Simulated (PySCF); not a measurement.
**Substituent effects on chemical shifts**

Parent skeleton `[BH:1]1[O:2][CH2:3][CH2:4][CH2:5][O:6]1`; one hydrogen on atom 3 is replaced by X. Hydrogens on one atom are averaged.

All values are calculated (PySCF): geometry: PBE0-D3(BJ)/def2-SVP, NMR shieldings at PBE0/pcSseg-1/GIAO. Non-relativistic, one conformer, in vacuum.

References, each an isolated molecule treated in the same way: 11B vs BF3·OEt2; 17O against H2O; 13C, 1H against TMS.

Parent (X = H): B1 23.8, O2 130.3, C3 62.4, C4 29.8, C5 62.4, O6 130.3, H(B1) 4.08, H(C3) 3.93, H(C4) 1.68 ppm. Effects are Δδ = δ(X) − δ(H), positive for deshielding.

Q: Order these by the shift of O6, most shielded first.
A. X = CH=NMe
B. X = CN
C. X = COCH3
D. X = C(S)CH3

A: A (-0.6 ppm), D (+1.4 ppm), B (+3.3 ppm), C (+5.8 ppm).

Q: Order these by the shift of C3, most shielded first.
A. X = CN
B. X = C(S)CH3
C. X = SO3H
D. X = COCH3
E. X = CH=NMe
F. X = OCHF2

A: A (-3.4 ppm), E (+3.9 ppm), D (+15.8 ppm), B (+23.4 ppm), C (+25.9 ppm), F (+28.3 ppm).

Q: Order these by the shift of C4, most shielded first.
A. X = COCH3
B. X = CN
C. X = CH=NMe
D. X = isopropenyl
E. X = C(S)CH3

A: A (-1.6 ppm), C (+0.5 ppm), B (+3.2 ppm), D (+5.1 ppm), E (+9.1 ppm).

Experimental scales use liquid or dissolved standards, which lie at an offset from isolated H2O (liquid H2O: subtract about 36 ppm).

Time and hardware: 9 timed runs behind this (PBE0/pcSseg-1 NMR shielding; inputs of 13 to 20 atoms) took 8.9 to 87 s of wall time each (median 67 s), on one thread of Arm Neoverse N1 or Arm Neoverse V1 (where recorded). Some hosts were shared with other jobs.
